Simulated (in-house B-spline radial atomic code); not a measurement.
Binding energies in Pu⁺

NIST's tabulated ground configuration is [Rn] 5f6 7s1; each binding energy is the energy of the ion with one electron taken from that subshell, relaxed, less that of the parent. Method: Dirac-Hartree-Fock, average of configuration, Fermi nucleus of rms radius 5.8948 fm. Calculated with an all-electron radial atomic-structure program (B-spline basis). Energies include first-order Breit, QED and recoil terms.

| subshell | X-ray name | binding energy (eV) | -ε (eV) | relaxation (eV) |
| --- | --- | --- | --- | --- |
| 2p1/2 | L2 | 22276 | 22459.2 | 71.7 |
| 2p3/2 | L3 | 18065.6 | 18193.4 | 65.3 |
| 3p1/2 | M2 | 5567 | 5630.1 | 40.0 |
| 3d3/2 | M4 | 3983.3 | 4032.3 | 40.2 |
| 3d5/2 | M5 | 3788.6 | 3833.6 | 39.0 |
| 4p3/2 | N3 | 1139.9 | 1159.8 | 17.3 |
| 4d3/2 | N4 | 862.4 | 881.4 | 17.6 |
| 4d5/2 | N5 | 814.6 | 832.4 | 17.1 |
| 5p1/2 | O2 | 295.8 | 305.3 | 8.3 |
| 5p3/2 | O3 | 233.4 | 241.1 | 7.2 |
| 5d3/2 | O4 | 127.1 | 133.5 | 6.3 |
| 5d5/2 | O5 | 117.7 | 123.7 | 6.0 |
| 6p1/2 | P2 | 40.4 | 42.45 | 1.87 |
| 6p3/2 | P3 | 30.14 | 31.52 | 1.33 |
| 5f | - | 10.73 | 13.53 | 2.91 |
| 7s | - | 10.65 | 10.74 | 0.06 |

Relaxation = -ε minus the binding energy without Breit, QED and recoil terms.

Emission lines follow as differences of binding energies, with λ = 12398.42 eV·Å / E:

```tsv
line	holes	energy (eV)	wavelength (Å)
L3-M5	2p3/2 → 3d5/2	14277.0	0.86842
L2-M4	2p1/2 → 3d3/2	18292.7	0.67778
L2-N4	2p1/2 → 4d3/2	21413.6	0.579
```

(1) What does it cost to remove both a 5d5/2 and a 7s electron?

(2) What does it cost to remove both a 2p1/2 and a 4p3/2 electron?

Answers

(1) 135.97 eV, which is 7.603 eV more than the two single binding energies together.

(2) 23468 eV, which is 51.97 eV more than the two single binding energies together.

Time and hardware: 40 timed runs behind this took 1.6 to 2.5 s of wall time each (median 1.8 s), on one thread (processor not recorded).
